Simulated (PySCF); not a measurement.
C4H14BGeNO2.
Structure used (PBE0-D3(BJ)/def2-SVP), in Å, numbered top down from 1:
```
atom  x, y, z in Å
C1    -2.4891   -1.8886   -0.1670
O2    -2.2277   -0.5146   -0.0777
B3    -0.9680   -0.0075    0.0006
C4     0.3301   -0.8992    0.0581
N5     1.6052   -0.2392    0.0024
C6     2.7091   -1.1593    0.0576
Ge7    1.9280    1.5748    0.0934
O8    -0.8166    1.3390    0.0378
C9    -1.8832    2.2509   -0.0260
H10   -2.1288   -2.3105   -1.1207
H11   -2.0215   -2.4522    0.6581
H12   -3.5767   -2.0396   -0.1138
H13    0.2502   -1.6493   -0.7626
H14    0.2426   -1.5250    0.9811
H15    2.7049   -1.7682    0.9870
H16    2.6860   -1.8751   -0.7900
H17    3.6722   -0.6307    0.0142
H18    1.4407    2.2474    1.3951
H19    1.4268    2.3639   -1.1337
H20    3.4757    1.6250    0.0841
H21   -1.5068    3.1911   -0.4546
H22   -2.7054    1.8675   -0.6487
H23   -2.2763    2.4577    0.9825
```

Level: PBE0/pcSseg-1 in PySCF, non-relativistic, on one gas-phase PBE0-D3(BJ)/def2-SVP geometry that isn't relaxed in the solvent. The solvent is an IEF-PCM continuum (Bondi radii, 1.10 Å for H, scaled by 1.2). Specific hydrogen bonds and non-electrostatic terms are outside this model. Spin–orbit coupling is left out although an atom past zinc is present.

Gas phase at PBE0/pcSseg-1: HOMO -5.72 eV, LUMO 1.14 eV, dipole 2.58 D.

Problem. What does the continuum do to the energy, the frontier levels and the dipole at PBE0/pcSseg-1 in methanol and acetonitrile?

Solution. 
| solvent | ε | E(solvent) − E(gas) (kcal/mol) | polarisation term (kcal/mol) | distortion of the solute (kcal/mol) | HOMO (eV) | LUMO (eV) | dipole (D) |
| --- | --- | --- | --- | --- | --- | --- | --- |
| methanol | 32.61 | -3.30 | -3.71 | 0.41 | -5.82 | 1.16 | 3.07 |
| acetonitrile | 35.69 | -3.32 | -3.73 | 0.41 | -5.82 | 1.16 | 3.07 |

Polarisation term: ½ Σ q·V over the induced surface charges. Distortion: the rise of the solute's own energy as its density leaves the gas-phase optimum. From methanol to acetonitrile the lowering changes by a factor 1.00, Onsager's factor (ε − 1)/(2ε + 1) by 1.00 and ε itself by 1.1.

Problem. Which radius a makes the point-dipole formula ΔE = −[(ε − 1)/(2ε + 1)]·μ²/a³ give the value in acetonitrile, with the gas-phase dipole?

Solution. μ = 1.013 au and |ΔE| = 0.00529 Eh give a = 2.40 Å; the farthest nucleus lies 4.11 Å from the centroid of the nuclei, so such a sphere wouldn't even hold the nuclei. The formula assumes a rigid point dipole at the centre of a sphere.

Problem. Give the dipole vector in the frame of the coordinates (D, pointing from negative to positive charge), gas and acetonitrile.

Solution. Gas (-2.15, -1.41, -0.10), solvent (-2.39, -1.93, -0.09). Its length changes by +19 % and its direction by 6°.

Problem. Which ESP-fitted charges (PBE0/pcSseg-1) respond most in acetonitrile (means over atoms taken as equivalent)?

Solution. 
```csv
atoms,environment,gas (e),solvent (e),change
O2/O8,boron-bound oxygen,-0.312,-0.342,-0.030
B3,three-coordinate boron,+0.686,+0.710,+0.024
N5,nitrogen bonded to 2 C and Ge,-0.112,-0.136,-0.024
C4,sp3 carbon bound to nitrogen,-0.506,-0.526,-0.020
H13/H14,methylene hydrogen,+0.140,+0.157,+0.017
C6,N-methyl carbon,-0.311,-0.327,-0.016
H10 (×6),methyl hydrogen,+0.112,+0.121,+0.009
H15/H16/H17,methyl hydrogen,+0.106,+0.115,+0.009
Ge7,germanium bonded to N and 3 H,+0.279,+0.285,+0.006
H18/H19/H20,Ge–H hydrogen,-0.084,-0.089,-0.005
C1/C9,methoxy carbon,-0.216,-0.221,-0.005
```

Run times: 3 timed runs behind this (PBE0/pcSseg-1 NMR shielding; inputs of 23 atoms) took 59 to 80 s of wall time each, on one thread of Arm Neoverse V1 or Arm Neoverse V2. The hosts were shared with other jobs.
